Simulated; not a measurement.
Neutral hassium inside a hard spherical wall (all orbitals vanish at R), configuration held at [Rn] 5f14 6d6 7s2 and not refilled when levels cross. Method: scalar-relativistic Kohn-Sham, LDA (Slater exchange, Perdew-Wang correlation), spin-polarised, spherical densities, finite nucleus; open shells are filled with parallel spins first (spin-orbit coupling, left out, can overturn this in heavy ions); Fermi nuclear charge, rms radius 5.97 fm (estimated from 0.836 A^(1/3) + 0.57 fm); computed with a radial shooting solver on a logarithmic mesh with Libxc functionals. Eigenvalues in eV for spin up, with the zero of energy where the potential of the charges vanishes at infinity; a dash marks a level that is unbound or too diffuse for the functional's potential to be trusted. A positive occupied level is held by the wall or, in an anion where self-interaction has pushed it up, behind a barrier. The pressure on the wall is -dE/dV.

| R (bohr) | E (hartree) | kinetic (hartree) | e(6p) | e(5f) | e(7s) | e(6d) | e(7p, empty) | e(7d, empty) | pressure (GPa) |
|---|---|---|---|---|---|---|---|---|---|
| free | -42505.1633 | 54565.062 | -47.994 | -43.096 | -8.490 | -6.106 | -1.398 | - | 0 |
| 20 | -42505.1633 | 54565.062 | -47.994 | -43.096 | -8.490 | -6.106 | -1.398 | 0.926 | < 0.0001 |
| 10 | -42505.1632 | 54565.064 | -47.983 | -43.085 | -8.482 | -6.097 | -1.300 | 2.933 | 0.00379 |
| 8 | -42505.1615 | 54565.083 | -47.885 | -42.985 | -8.405 | -6.009 | -0.963 | 4.811 | 0.0954 |
| 5 | -42505.0358 | 54565.926 | -45.389 | -40.340 | -6.100 | -3.767 | 3.963 | 17.453 | 17.2 |
| 4 | -42504.6031 | 54568.165 | -41.107 | -35.606 | -0.950 | 0.431 | 13.042 | 34.276 | 125 |
| 3.5 | -42503.9343 | 54571.256 | -36.909 | -30.806 | 5.492 | 5.048 | 23.690 | 51.445 | 380 |
| 3 | -42502.2971 | 54578.443 | -29.843 | -22.596 | 18.942 | 13.725 | 44.692 | 82.021 | 1320 |
| 2.5 | -42497.7411 | 54597.753 | -16.129 | -7.173 | 50.403 | 32.122 | 90.023 | 141.97 | 5670 |
| 1.5 | -42416.2882 | 54901.262 | 134.14 | 113.64 | 409.27 | 232.59 | 529.27 | 647.04 | 283000 |

Time and hardware: 10 timed runs behind this took 0.4 to 0.49 s of wall time each (median 0.43 s), on one thread (processor not recorded).
